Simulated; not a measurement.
Isolated molecules relaxed with PBE0-D4/def2-TZVP; ΔE leaves out vibrations. CCSD(T)/CBS is the MP2 limit (def2-TZVPP, def2-QZVPP) plus CCSD(T) − MP2 in def2-TZVPP, frozen cores. Functionals use def2-TZVPP. B3LYP here is the variant with VWN-RPA as its local correlation; programs differ in this. For Br outer-core shells are correlated without core-valence functions, which leaves a few kJ/mol of doubt a bond. Scalar relativity is left out up to krypton. Each species was taken in one conformer, which may not be the lowest.

Reaction (substitution at a C–N bond): `C[NH][Al]([F])[Cl]` + `C[Si](O)(O)Br` → `CO[Si](C)(O)Br` + `[NH2][Al]([F])[Cl]`

```
             level  ΔE (kJ/mol)  difference from CCSD(T)/CBS
            PBE-D4         12.4                          2.2
         r2SCAN-D4         10.1                         -0.1
           PBE0-D4         12.0                          1.8
          B3LYP-D4          7.5                         -2.7
           ωB97X-V          8.7                         -1.5
           ωB97M-V          9.5                         -0.7
            B2PLYP         10.5                          0.3
               PBE         14.4                          4.2
            r2SCAN         10.8                          0.6
              PBE0         14.0                          3.8
             B3LYP         10.6                          0.4
     HF/def2-TZVPP          6.3                         -3.9
    MP2/def2-TZVPP         12.1                          1.9
SCS-MP2/def2-TZVPP         10.7                          0.5
   CCSD/def2-TZVPP         10.2                          0.0
CCSD(T)/def2-TZVPP         10.3                          0.1
     HF/def2-QZVPP          5.7                         -4.5
    MP2/def2-QZVPP         11.8                          1.6
SCS-MP2/def2-QZVPP         10.5                          0.3
      HF/CBS(def2)          5.6                         -4.6
     MP2/CBS(def2)         11.9                          1.7
    CCSD/CBS(def2)         10.1                         -0.1
       CCSD(T)/CBS         10.2                            0
```

Largest T1 diagnostic among the species: 0.011.

The D4 term adds −3.1 kJ/mol with B3LYP and −1.9 kJ/mol with PBE0; it sums over pairs of atoms, weighted by their polarisabilities, and B3LYP, whose exchange is more repulsive, gets the larger term. In def2-TZVPP, CCSD(T) changes the Hartree–Fock value by +4.0 kJ/mol (the triples alone add +0.1 kJ/mol) and MP2 changes it by +5.8 kJ/mol.

CCSD(T)/CBS has its own doubt, a few kJ/mol and more with outer-core shells, so smaller differences from it don't rank the levels.

Wall times of runs on species here (6 to 13 atoms): PBE-D4/def2-TZVPP single point (4 runs), 1.8 to 7.5 s each on 2 to 4 threads, plus one NVIDIA H100 GPU for one of the runs; B3LYP-D4/def2-TZVPP single point (4 runs), 2.8 to 8 s each on 2 to 4 threads, plus one NVIDIA H100 GPU for one of the runs; MP2/def2-QZVPP single point (4 runs), 6.5 to 12 s each on 2 to 4 threads, plus one NVIDIA H100 GPU for 2 of the runs; PBE0-D4/def2-TZVP vibrational analysis (3 runs), 56 to 91 s each on 2 to 4 threads, plus one NVIDIA H100 GPU for one of the runs. They ran on AMD EPYC 7R13 or Arm Neoverse V2 (where recorded). Some hosts and some GPUs were shared, so the times are rough. The program was a development build.
